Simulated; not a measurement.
Reactions of `OB[SiH2][AlH2]`.

Gas-phase electronic energies from the program, PBE0-D4/def2-TZVP geometries. CCSD(T)/CBS is the MP2 limit (def2-TZVPP, def2-QZVPP) plus CCSD(T) − MP2 in def2-TZVPP, frozen cores. This one scheme is used for every species. Double bonds are as drawn, so ΔE can hold a change between cis and trans. Functionals use def2-TZVPP. Elements past krypton have def2 core potentials. For Mo outer-core shells are correlated without core-valence functions, which leaves a few kJ/mol of doubt a bond. One conformer a species, not always the lowest.

```tsv
reaction	ωB97M-V (kcal/mol)	MP2/CBS(def2) (kcal/mol)
`OB[SiH2][AlH2]` + `BC` → `BC[SiH2]BO` + `[AlH3]`	-1.6	-1.9
`OB[SiH2][AlH2]` + CH₃NH₂ → `CNBO` + `[AlH2][SiH3]`	-34.3	-34.3
`OB[SiH2][AlH2]` + `C/C=C/N` → `C/C=C\[NH][AlH2]` + `OB[SiH3]`	-23.4	-25.1
`OB[SiH2][AlH2]` + NH₃ → `N[SiH2][AlH2]` + `BO`	-11.7	-12.5
`OB[SiH2][AlH2]` + `CBF` → `CB(F)[SiH2][AlH2]` + `BO`	0.2	0.3
`OB[SiH2][AlH2]` + `[CH3][Al]([OH])[SiH3]` → `[CH3][Al]([SiH3])[BH]O` + `O[SiH2][AlH2]`	24.1	25.0
`OB[SiH2][AlH2]` + `[CH3][Mo](=[O])(=[O])[Cl]` → `CB[SiH2][AlH2]` + `[O]=[Mo](=[O])([OH])[Cl]`	7.0	7.2
`OB[SiH2][AlH2]` + `CSCF` → `CS[SiH2]BO` + `F[CH2][AlH2]`	-12.5	-13.4
`OB[SiH2][AlH2]` + `CBCCO` → `OBCCO` + `CB[SiH2][AlH2]`	-2.0	-2.2
```

(1) Give the CCSD(T)/CBS values in the same order. (Best estimate.)

Largest T1 diagnostic: 0.025, for `[CH3][Mo](=[O])(=[O])[Cl]`.

Results:

(1) The program gave: 0.0, -33.1, -22.8, -10.8, 0.3, 24.1, 8.1, -11.4, -2.2 kcal/mol.

Wall-clock times of runs on species here (4 to 14 atoms): PBE0-D4/def2-TZVPP single point (26 runs), 0.35 to 11 s each; PBE0-D4/def2-TZVP vibrational analysis (20 runs), 6 s to 4.4 min each. They ran on 2 to 4 threads of various AMD EPYC, Arm Neoverse and Intel Xeon processors (where recorded). Some hosts were shared with other jobs. The program was a development build.
